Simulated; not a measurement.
C2H3FSSi can be A, `FC1=C(S)[SiH2]1`, or B, `FC1[SiH2]C1=S`.

Computed with an electronic-structure code on PBE0-D4/def2-TZVP structures; ΔE is electronic, products minus reactants. CCSD(T)/CBS is the MP2 limit (def2-TZVPP, def2-QZVPP) plus CCSD(T) − MP2 in def2-TZVPP, frozen cores. DFT in def2-TZVPP. B3LYP here is the variant with VWN-RPA as its local correlation; programs differ in this. One conformer a species, not always the lowest.

(1) Which is lower in electronic energy at CCSD(T)/CBS, and by how much? (An estimate is asked.)

(2) Give E(B) − E(A) in kJ/mol with LDA (SPW92), ωB97M-V, CCSD(T)/def2-SVP, BLYP-D4, CCSD(T)/def2-TZVPP, B3LYP-D4, CCSD/def2-TZVPP. (Best estimate.)

(3) Does the order hold for the free energy at 298.15 K (harmonic terms from PBE0-D4)? (An estimate is asked.)

Largest T1 diagnostic: 0.017.

## Answers

(1) Computed: A, by 49.5 kJ/mol.

(2) The calculation gave: LDA (SPW92) 39.6, ωB97M-V 54.0, CCSD(T)/def2-SVP 45.7, BLYP-D4 34.6, CCSD(T)/def2-TZVPP 48.7, B3LYP-D4 44.5, CCSD/def2-TZVPP 55.0. None reverses the order clearly.

(3) The program gave: Yes: G(B) − G(A) = +53.0 kJ/mol, for one conformer each.

From r2SCAN to r2SCAN0 (25 % exact exchange), in def2-TZVPP and without D4, E(B) − E(A) moves by +9.3 kJ/mol. In def2-TZVPP, CCSD(T) changes the Hartree–Fock value by −24.9 kJ/mol (the triples alone add −6.2 kJ/mol) and MP2 changes it by −21.7 kJ/mol.

Wall-clock times of runs on species here (8 atoms): BLYP-D4/def2-TZVPP single point (2 runs), 3 to 8 s each; B3LYP-D4/def2-TZVPP single point (2 runs), 7 to 18 s each; MP2/def2-QZVPP single point (2 runs), 25 to 90 s each; PBE0-D4/def2-TZVP vibrational analysis (2 runs), 3 to 8.4 min each. They ran on 2 threads of AMD EPYC or Arm Neoverse V1. The hosts were shared with other jobs. The program was a development build.
